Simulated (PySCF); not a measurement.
**Polarisability and C₆ of Rn³⁺ (radon, charge +3)**

[Xe] 4f14 5d10 6s2 6p3, high-spin 4S determinant. All numbers are calculated (PySCF 2.14, scalar relativity through the core potential, in aug-cc-pV5Z-PP with ECP60MDF). Coupled (time-dependent) response in atomic units; α is the mean over directions.

```json
{"method": "PBE", "mean α (bohr³)": "11.08", "C₆ (like pair)": "79.19", "S(−4)": "19.65"}
```

S(−4) is the Cauchy moment in α(ω) = α(0) + S(−4) ω² + …

α(iu) at PBE:

```
u (hartree)  α(iu) (bohr³)
          0          11.08
     0.0500          11.03
      0.100          10.89
      0.200          10.35
      0.300          9.591
      0.500          7.844
      0.750          5.947
       1.00          4.589
       1.50          2.994
       2.00          2.149
       3.00          1.297
       5.00         0.6271
```

A single London oscillator, α(iu) = α/(1 + u²/ω²), gives C₆ = (3/4) ω α². Matching the computed C₆ needs ω = 4 × 79.19 / (3 × 11.08²) = 0.860 hartree.

For an ion, C₆ is the dispersion term alone; charge-induced terms of lower order in 1/R come first.

Energies and moments cover only the electrons outside the core potential. Spin-orbit coupling, which splits the p, d and f shells strongly at this Z, is absent. Spin-orbit coupling is strong in this species (close to jj coupling), so the high-spin LS determinant is a model state, not a physical level.
